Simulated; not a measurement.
Isolated molecules relaxed with PBE0-D4/def2-TZVP; ΔE leaves out vibrations. CBS: MP2 limit from def2 TZ/QZ plus the TZ coupled-cluster correction, frozen cores. Functionals use def2-TZVPP. Each species was taken in one conformer, which may not be the lowest.

Reaction (ligand exchange at the Si–C bond): `OC(F)[SiH2]S` + `OCS` → `OCS[SiH2]S` + `OCF`

`OC(F)[SiH2]S`:

```xyz
10

O    -1.269    0.162    1.305
C    -0.086   -0.463    1.006
F     0.988    0.228    1.585
Si    0.258   -0.522   -0.876
S    -0.187    1.444   -1.598
H    -1.370    0.926    0.718
H    -0.111   -1.446    1.486
H     1.658   -0.924   -1.151
H    -0.707   -1.420   -1.553
H     0.827    2.016   -0.923
```

`OCS`:

Cartesian coordinates in Å:
```
O 0.166 -1.221 -0.162
C -0.348 0.060 0.104
S 0.380 1.272 -0.999
H -0.217 -1.835 0.473
H -1.425 0.122 -0.093
H -0.168 0.361 1.141
H 1.611 1.242 -0.463
```

`OCS[SiH2]S`:

Cartesian coordinates in Å:
```
O -0.977 -1.680 0.880
C 0.277 -1.579 0.313
S 1.338 -0.247 1.040
Si 0.662 1.363 -0.145
S -1.481 1.558 0.039
H -1.474 -0.881 0.656
H 0.248 -1.423 -0.772
H 0.815 -2.503 0.520
H 1.358 2.575 0.348
H 0.918 1.160 -1.594
H -1.684 1.658 -1.285
```

`OCF`:

Cartesian coordinates in Å:
```
O 0.695 0.079 -0.825
C -0.329 -0.080 0.070
F -0.497 1.054 0.840
H 1.533 0.084 -0.352
H -0.159 -0.905 0.772
H -1.244 -0.231 -0.505
```

```tsv
level	ΔE (eV)
PBE-D4	-0.99
B2PLYP	-0.97
```

(1) What does CCSD(T)/CBS give? (Estimate.)

Largest T1 diagnostic among the species: 0.012.

Results:

(1) The program gave: -1.00 eV. The listed levels differ from it by 0.01, 0.03 eV.

The D4 term adds −0.06 eV with B3LYP and −0.04 eV with PBE0; it sums over pairs of atoms, weighted by their polarisabilities, and B3LYP, whose exchange is more repulsive, gets the larger term. From PBE to PBE0 (25 % exact exchange), in def2-TZVPP and without D4, ΔE moves by −0.04 eV.

B3LYP here is the variant with VWN-RPA as its local correlation; programs differ in this.

CCSD(T)/CBS has its own doubt, a few kJ/mol and more with outer-core shells, so smaller differences from it don't rank the levels.

Wall-clock times of runs on species here (6 to 11 atoms): PBE-D4/def2-TZVPP single point (4 runs), 0.85 to 2.1 s each on 2 to 4 threads; PBE0-D4/def2-TZVPP single point (4 runs), 0.9 to 3 s each on 2 to 4 threads; PBE0-D4/def2-TZVP relaxation (4 runs), 6.5 to 42 s each on 2 to 4 threads; PBE0-D4/def2-TZVP vibrational analysis (2 runs), 24 to 35 s each on 2 threads; CCSD(T)/def2-TZVPP single point (4 runs), 7.5 s to 2.1 min each on 2 to 4 threads. They ran on Arm Neoverse V2 or Intel Xeon Platinum 8488C (where recorded). Some hosts were shared, and the program was a development build.
